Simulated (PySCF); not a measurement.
C$_{2}$H$_{9}$AsGa (SMILES [CH3][Ga]([CH3])<-[AsH3]), doublet, geometry from GFN2-xTB (such geometries of metal compounds can be far from the true shape) (the spin is typed, not shown lowest).

Here is a job for PySCF.
```python
from pyscf import gto, scf, dft

mol = gto.M(
    atom='''
Ga    0.39106164    1.00462796    0.13082195
C     1.88354371    2.52652049   -0.17079865
H     2.55721138    2.30224737   -1.00119089
H     2.47426400    2.63011515    0.74291580
H     1.38547649    3.47834264   -0.37007696
C    -0.93832052    1.31445060    1.77721844
H    -1.69208569    0.52517651    1.83145206
H    -1.44486430    2.27641312    1.67222892
H    -0.37496143    1.32522534    2.71352066
As   -0.62239857   -1.79990199   -0.55312985
H    -0.03070319   -2.01507957    0.80531710
H     0.72584870   -2.00471753   -1.17437864
H    -0.85528345   -3.31025102   -0.66050197
''',
    basis='6-31g*',
    spin=1,
    verbose=4,
)

mf = dft.UKS(mol)
mf.xc = 'pbe0'
mf.kernel()
```

Q: What does this run give for the dipole moment, nuclear repulsion energy?

A: 
- dipole moment: 0.35 D
- nuclear repulsion energy: 460.0305 Eh

These values belong to the state on which the SCF converged, which isn't shown to be the lowest.

Q: Roughly what does it cost on one core?

A: roughly 30 core-seconds.
